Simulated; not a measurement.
Results of a calculation; reference values are marked as such.
Kinetic energies: the exact non-interacting value of the Kohn-Sham orbitals and orbital-free approximations, in hartree. Species: Fr8+ [Xe] 4f14 5d10 6s1; Eu [Xe] 4f7 6s2; Re+ [Xe] 4f14 5d5 6s1. Level of theory: non-relativistic Kohn-Sham, exchange-only LDA, spin-polarised, spherical densities, point nucleus (a radial shooting solver on a logarithmic mesh with Libxc functionals). Every spin shell is full or empty, so the densities are truly spherical. Functionals are evaluated on that one density, not self-consistently.

functional,Fr8+,Eu,Re+
exact,22447.4,10413.8,15772.5
Thomas-Fermi,21442,9891.2,15023
TF + vW,29170,13897,20731
TF + vW/9,22300,10336,15657
TF + vW/5,22987,10692,16165
APBEK,22461,10416,15774
Perdew 92,22302,10337,15659
Thakkar,22270,10337,15647
LKT,25913,12231,18338
PG1,25148,11834,17773
Ernzerhof,22346,10361,15692

Cost: 3 timed runs behind this took 0.52 to 0.57 s of wall time each, on one thread (processor not recorded).
